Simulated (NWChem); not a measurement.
|  | SMILES | formula | geometry optimised at |
|---|---|---|---|
| A | O[Si@](F)([SiH3])Cl | Si2H4OClF | PBE0/def2-SVP |
| B | F[SiH2]C=C(F)F | C2H3F3Si | B3LYP/6-31G* (spherical d) |
| C | C([SiH3])(=C(F)F)F | C2H3F3Si | B3LYP/6-31G* (spherical d) |
| D | F[SiH2]O[SiH2]Cl | Si2H4OClF | PBE0/def2-SVP |

Q: Rank by dipole moment, lowest first, as NWChem gives it at PW6B95/def2-TZVP. Flexible species stand in one conformer each, which need not be the lowest.

A: B (0.47 D), A (1.02 D), C (1.30 D), D (1.55 D)
